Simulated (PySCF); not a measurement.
# Telling isomers of C$_{4}$H$_{9}$FO$_{3}$Si apart by NMR

Single conformer, rapidly exchanging positions averaged, gas phase, no relativistic terms. GFN2-xTB geometry; GIAO PBE0/pcSseg-1 shieldings; PySCF.

δ = σ(ref) − σ, references computed at the same level: 1H, 13C against TMS. Splittings of carbon signals by F and P are missing where no couplings were computed. Where no couplings were computed, multiplicities follow the n + 1 count of equivalent neighbours, and m marks all less simple cases (inequivalent or close neighbours, rings, F or P nearby). Acid and N–H amide carbonyl carbons lie up to 10 ppm further downfield in solution (hydrogen bonding). Shifts are as computed. Against solution values, carbons near 30 ppm lie about +3 ppm off and those near 130 ppm about +5 ppm. Of 1309 compounds with measured shifts, 239 miss one by over three times the rms of a fit or turn the order of signals round; such compounds aren't used in these exercises. OH and NH positions are gas-phase values without hydrogen bonding to other molecules.

(1) Tabulate the signals of `F[C@H]1CO[C@@H](O[SiH3])OC1`, `C[C@@H](O[SiH3])[C@@H](F)C(=O)O`, `CO[SiH2]O[C@@H]1C[C@@H](F)O1`, `C[C@@H](O[SiH3])[C@H](F)C(=O)O`, `COCCC(=O)O[SiH2]F` and their relative energies.

(2) What is the quickest way to tell F[C@H]1CO[C@@H](O[SiH3])OC1 from C[C@@H](O[SiH3])[C@@H](F)C(=O)O?

(3) What is the quickest way to tell F[C@H]1CO[C@@H](O[SiH3])OC1 from CO[SiH2]O[C@@H]1C[C@@H](F)O1?

(4) What is the quickest way to tell CO[SiH2]O[C@@H]1C[C@@H](F)O1 from COCCC(=O)O[SiH2]F?

Answers

(1) 
```json
{"SMILES": "F[C@H]1CO[C@@H](O[SiH3])OC1", "carbon types": "2×CH 2×CH2", "δC": "106.8, 84.6, 64.0", "δH": "5.66 (s, 1H), 4.89 (s, 3H), 4.84 (m, 1H), 4.24 (m, 2H), 4.09 (m, 2H)", "E rel. (kcal/mol)": "54.2"}
{"SMILES": "C[C@@H](O[SiH3])[C@@H](F)C(=O)O", "carbon types": "1×C 2×CH 1×CH3", "δC": "173.0, 99.7, 75.2, 21.0", "δH": "6.32 (br s, 1H), 4.89 (s, 3H), 4.62 (m, 1H), 4.00 (m, 1H), 1.46 (d, 3H)", "E rel. (kcal/mol)": "39.4"}
{"SMILES": "CO[SiH2]O[C@@H]1C[C@@H](F)O1", "carbon types": "2×CH 1×CH2 1×CH3", "δC": "113.9, 100.1, 50.7, 44.8", "δH": "6.27 (m, 1H), 6.26 (m, 1H), 5.06 (m, 1H), 4.99 (m, 1H), 3.84 (s, 3H), 2.98 (m, 1H), 2.66 (m, 1H)", "E rel. (kcal/mol)": "41.0"}
{"SMILES": "C[C@@H](O[SiH3])[C@H](F)C(=O)O", "carbon types": "1×C 2×CH 1×CH3", "δC": "174.5, 91.3, 73.4, 14.7", "δH": "6.45 (br s, 1H), 5.26 (m, 1H), 4.83 (s, 3H), 4.67 (m, 1H), 1.62 (d, 3H)", "E rel. (kcal/mol)": "40.9"}
{"SMILES": "COCCC(=O)O[SiH2]F", "carbon types": "1×C 2×CH2 1×CH3", "δC": "177.6, 72.3, 61.6, 38.9", "δH": "5.25 (m, 2H), 3.59 (t, 2H), 3.58 (s, 3H), 2.84 (t, 2H)", "E rel. (kcal/mol)": "0.0"}
```

Energies are electronic energies at PBE0/pcSseg-1 on these geometries, without zero-point or thermal terms, each for the one conformer computed, which needn't be the lowest.

(2) Count the carbon signals: 3 against 4. The first has an sp3 CH2 bonded to O at 64.0 ppm, the second a carboxylic acid carbon (C) at 173.0 ppm. Their most deshielded carbons lie at 106.8 and 173.0 ppm. In the proton spectra the most deshielded non-exchanging signals are 5.66 (s, 1H) and 4.89 (s, 3H).

(3) Count the carbon signals: 3 against 4. The first has an sp3 CH2 bonded to O at 64.0 ppm, the second a methyl carbon bonded to O (CH3) at 50.7 ppm. Their most deshielded carbons lie at 106.8 and 113.9 ppm. In the proton spectra the most deshielded non-exchanging signals are 5.66 (s, 1H) and 6.27 (m, 1H).

(4) Both give the same number of carbon signals, but DEPT or the intensities differ. The first has an sp3 CH bonded to F and O at 113.9 ppm, the second a carbonyl carbon (C) at 177.6 ppm. In the proton spectra the most deshielded non-exchanging signals are 6.27 (m, 1H) and 5.25 (m, 2H).

Time and hardware: 5 timed runs behind this (PBE0/pcSseg-1 NMR shielding; inputs of 18 atoms) took 46 to 81 s of wall time each (median 53 s), on one thread of Arm Neoverse N1 or Arm Neoverse V1. The hosts were shared with other jobs.
